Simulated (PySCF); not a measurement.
**Finite-field polarisability of Kr⁺ (krypton, charge +1)**

[Ar] 3d10 4s2 4p5, 2P determinant. All numbers are calculated (PySCF 2.14, scalar relativity through the core potential, in aug-cc-pVQZ-PP with ECP10MDF). Frozen: 3s2 3p6 3d10. Energy changes in a uniform field (μhartree):

| axis | F (au) | HF | MP2 | CCSD | CCSD(T) |
| --- | --- | --- | --- | --- | --- |
| x | 0.0044 | -99.103 | -99.961 | -99.691 | -99.905 |
| x | 0.0088 | -396.461 | -399.900 | -398.820 | -399.676 |
| y | 0.0043 | -99.034 | -100.266 | -99.916 | -100.210 |
| y | 0.0086 | -396.222 | -401.155 | -399.754 | -400.932 |

By symmetry the remaining axis equals y.

Derive α along x at CCSD(T) from the two fields.

With ΔE = −αF²/2 − γF⁴/24, α = −(16 ΔE(F) − ΔE(2F))/(6F²) = 10.32 bohr³.

And the mean polarisability at each level?

The components xx, yy, zz at CCSD(T) are 10.32, 10.84, 10.84, the third axis being equal by symmetry to one of the two computed. Means: HF 10.55, MP2 10.67, CCSD 10.64, CCSD(T) 10.67 bohr³.
